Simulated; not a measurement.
Reactions of `C[CH2][Al]([OH])[SH]`.

Calculated with an electronic-structure code (gas phase, PBE0-D4/def2-TZVP geometries, no zero-point term in ΔE). CBS: MP2 limit from def2 TZ/QZ plus the TZ coupled-cluster correction, frozen cores. This one scheme is used for every species. DFT in def2-TZVPP. def2 core potentials past Kr. For In, Mg, Te outer-core shells are correlated without core-valence functions, which leaves a few kJ/mol of doubt a bond. Each species was taken in one conformer, which may not be the lowest.

```tsv
reaction	MP2/CBS(def2) (eV)	B2PLYP (eV)	CCSD(T)/CBS(def2) (eV)
`C[CH2][Al]([OH])[SH]` + H₂S → `[OH][Al]([SH])[SH]` + ethane	-1.28	-1.27	-1.25
`C[CH2][Al]([OH])[SH]` + H₂ → `C[CH2][AlH][SH]` + H₂O	1.29	1.25	1.21
`C[CH2][Al]([OH])[SH]` → `[OH][AlH][SH]` + ethylene	1.55	1.33	1.43
`C[CH2][Al]([OH])[SH]` + `C[O][In]([CH3])[Cl]` → `CC[O][In]([CH3])[Cl]` + `[CH3][Al]([OH])[SH]`	-0.37	-0.35	-0.37
`C[CH2][Al]([OH])[SH]` + H₂ → `[CH3][Al]([OH])[SH]` + CH₄	-0.86	-0.97	-0.89
`C[CH2][Al]([OH])[SH]` + NH₃ → `[NH2][Al]([OH])[SH]` + ethane	-1.01	-1.04	-0.99
`C[CH2][Al]([OH])[SH]` + `OB(O)[TeH]` → `CC[Te]B(O)O` + `[OH][AlH][SH]`	0.12	0.22	0.17
`C[CH2][Al]([OH])[SH]` + `[F][MgH]` → `C[CH2][Mg][F]` + `[OH][AlH][SH]`	0.20	0.20	0.22
`C[CH2][Al]([OH])[SH]` + H–F → `[OH][Al]([F])[SH]` + ethane	-1.96	-2.08	-1.96
`C[CH2][Al]([OH])[SH]` + HCl → `C[CH2][Al]([OH])[Cl]` + H₂S	-0.57	-0.60	-0.57
```

Largest T1 diagnostic: 0.014, for `C[O][In]([CH3])[Cl]`.

Wall times of runs on species here (2 to 14 atoms): PBE0-D4/def2-TZVPP single point (23 runs), 0.05 to 8.5 s each on 2 to 4 threads, plus one NVIDIA H100 GPU for 3 of the runs; PBE0-D4/def2-TZVP vibrational analysis (20 runs), 0.15 s to 6.4 min each on 2 to 4 threads, plus one NVIDIA H100 GPU for one of the runs. They ran on AMD EPYC 7R13 or Arm Neoverse V2 (where recorded). Some hosts and some GPUs were shared with other jobs. The program was a development build.
